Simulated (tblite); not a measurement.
Compound: C5H8O2.
Atom-mapped SMILES: `[CH3:1][CH2:2]/[CH:3]=[CH:4]\[C:5](=[O:6])[OH:7]` (hydrogens: H8, H9, H10 on C1; H11, H12 on C2; H13 on C3; H14 on C4; H15 on O7)

Computed with GFN2-xTB (tblite), gas phase: Langevin dynamics at 300 K from the optimised GFN2-xTB geometry, time step 0.5 fs, friction 0.01 fs⁻¹, 2000 steps.

Start geometry:
```
atom  x, y, z in Å
C1     -1.999    0.697    0.055
C2     -0.921   -0.215    0.646
C3     -0.198   -0.926   -0.444
C4      1.080   -0.824   -0.811
C5      2.154    0.002   -0.242
O6      3.290   -0.035   -0.652
O7      1.810    0.822    0.768
H8     -2.694    0.128   -0.559
H9     -1.542    1.464   -0.564
H10    -2.557    1.181    0.852
H11    -0.237    0.372    1.254
H12    -1.402   -0.963    1.283
H13    -0.825   -1.599   -1.020
H14     1.443   -1.415   -1.641
H15     2.594    1.318    1.052
```

The statistics below take the 31 frames saved every 25 fs from 250 to 1000 fs; their kinetic temperature (all 3N coordinates) averages 306 K.

**Question.** Give the mean, spread and extremes of the bond lengths.

**Answer.** 
```csv
bond,start (Å),mean (Å),standard deviation (Å),shortest (Å),longest (Å)
C1–C2,1.531,1.529,0.035,1.463,1.596
C2–C3,1.489,1.500,0.024,1.459,1.543
C3=C4,1.333,1.338,0.022,1.293,1.383
C4–C5,1.469,1.474,0.034,1.412,1.549
C5=O6,1.208,1.210,0.014,1.178,1.242
C5–O7,1.346,1.353,0.029,1.305,1.432
C1–H8,1.088,1.087,0.030,1.013,1.160
C1–H9,1.087,1.092,0.027,1.024,1.152
C1–H10,1.087,1.094,0.032,1.020,1.173
C2–H11,1.087,1.096,0.019,1.060,1.138
C2–H12,1.094,1.100,0.019,1.059,1.145
C3–H13,1.085,1.091,0.038,1.019,1.169
C4–H14,1.082,1.086,0.029,1.025,1.135
O7–H15,0.970,0.974,0.024,0.933,1.016
```

**Question.** Give the same statistics for bond angles, one of each kind among heavy atoms.

**Answer.** 
| angle | start (°) | mean (°) | standard deviation (°) | smallest (°) | largest (°) |
| --- | --- | --- | --- | --- | --- |
| C1–C2–C3 | 110.1 | 112.2 | 3.0 | 105.6 | 117.9 |
| C2–C3–C4 | 129.0 | 127.6 | 2.7 | 121.4 | 133.0 |
| C3–C4–C5 | 129.6 | 127.7 | 2.8 | 122.0 | 135.1 |
| C4–C5–O6 | 122.6 | 123.4 | 3.0 | 116.9 | 131.4 |
| C4–C5–O7 | 116.5 | 114.8 | 2.7 | 109.7 | 122.1 |
| O6–C5–O7 | 120.9 | 121.4 | 2.7 | 115.2 | 128.0 |

**Question.** How far does each atom move about its mean position (frames aligned on the start, all atoms weighted alike), and what rms force does it feel?

**Answer.** 
```json
{"atom": "C1", "rms displacement (Å)": "0.07", "rms force (eV/Å)": "1.99"}
{"atom": "C2", "rms displacement (Å)": "0.09", "rms force (eV/Å)": "1.74"}
{"atom": "C3", "rms displacement (Å)": "0.08", "rms force (eV/Å)": "2.15"}
{"atom": "C4", "rms displacement (Å)": "0.07", "rms force (eV/Å)": "2.18"}
{"atom": "C5", "rms displacement (Å)": "0.09", "rms force (eV/Å)": "1.69"}
{"atom": "O6", "rms displacement (Å)": "0.30", "rms force (eV/Å)": "1.31"}
{"atom": "O7", "rms displacement (Å)": "0.26", "rms force (eV/Å)": "1.55"}
{"atom": "H8", "rms displacement (Å)": "0.18", "rms force (eV/Å)": "1.06"}
{"atom": "H9", "rms displacement (Å)": "0.21", "rms force (eV/Å)": "0.97"}
{"atom": "H10", "rms displacement (Å)": "0.17", "rms force (eV/Å)": "1.08"}
{"atom": "H11", "rms displacement (Å)": "0.21", "rms force (eV/Å)": "0.88"}
{"atom": "H12", "rms displacement (Å)": "0.18", "rms force (eV/Å)": "0.79"}
{"atom": "H13", "rms displacement (Å)": "0.19", "rms force (eV/Å)": "1.38"}
{"atom": "H14", "rms displacement (Å)": "0.13", "rms force (eV/Å)": "1.06"}
{"atom": "H15", "rms displacement (Å)": "0.24", "rms force (eV/Å)": "1.04"}
```

The displacements run from 0.07 to 0.30 Å, the largest at O6.

**Question.** Follow the torsions C1–C2–C3–C4 and C3–C4–C5–O6 through every second one of these frames.

**Answer.** 
```json
{"t (fs)": "250", "C1–C2–C3–C4 (°)": "154", "C3–C4–C5–O6 (°)": "144"}
{"t (fs)": "300", "C1–C2–C3–C4 (°)": "157", "C3–C4–C5–O6 (°)": "152"}
{"t (fs)": "350", "C1–C2–C3–C4 (°)": "174", "C3–C4–C5–O6 (°)": "176"}
{"t (fs)": "400", "C1–C2–C3–C4 (°)": "172", "C3–C4–C5–O6 (°)": "177"}
{"t (fs)": "450", "C1–C2–C3–C4 (°)": "166", "C3–C4–C5–O6 (°)": "163"}
{"t (fs)": "500", "C1–C2–C3–C4 (°)": "175", "C3–C4–C5–O6 (°)": "-178"}
{"t (fs)": "550", "C1–C2–C3–C4 (°)": "159", "C3–C4–C5–O6 (°)": "176"}
{"t (fs)": "600", "C1–C2–C3–C4 (°)": "168", "C3–C4–C5–O6 (°)": "-163"}
{"t (fs)": "650", "C1–C2–C3–C4 (°)": "167", "C3–C4–C5–O6 (°)": "-168"}
{"t (fs)": "700", "C1–C2–C3–C4 (°)": "174", "C3–C4–C5–O6 (°)": "-162"}
{"t (fs)": "750", "C1–C2–C3–C4 (°)": "168", "C3–C4–C5–O6 (°)": "-168"}
{"t (fs)": "800", "C1–C2–C3–C4 (°)": "165", "C3–C4–C5–O6 (°)": "-168"}
{"t (fs)": "850", "C1–C2–C3–C4 (°)": "167", "C3–C4–C5–O6 (°)": "-168"}
{"t (fs)": "900", "C1–C2–C3–C4 (°)": "159", "C3–C4–C5–O6 (°)": "172"}
{"t (fs)": "950", "C1–C2–C3–C4 (°)": "160", "C3–C4–C5–O6 (°)": "158"}
{"t (fs)": "1000", "C1–C2–C3–C4 (°)": "179", "C3–C4–C5–O6 (°)": "169"}
```

Largest departure from the start value over all these frames: C1–C2–C3–C4 64° (start 115°), C3–C4–C5–O6 33° (start 178°).

**Question.** How widely does the potential energy scatter, against a harmonic estimate?

**Answer.** Mean 0.48 eV above the start, standard deviation 0.105 eV, range 0.28 to 0.76 eV. For 39 classical harmonic modes at 300 K the canonical values are 39kT/2 = 0.50 eV and kT·√(39/2) = 0.114 eV.

The run is classical and short, so these are rough statistics of one trajectory.

What follows is the cost of the whole dynamics run. The run took 10 s on one thread, AMD EPYC 7R13 (x86_64) (shared host), and the process peaked at 0.19 GiB of memory.
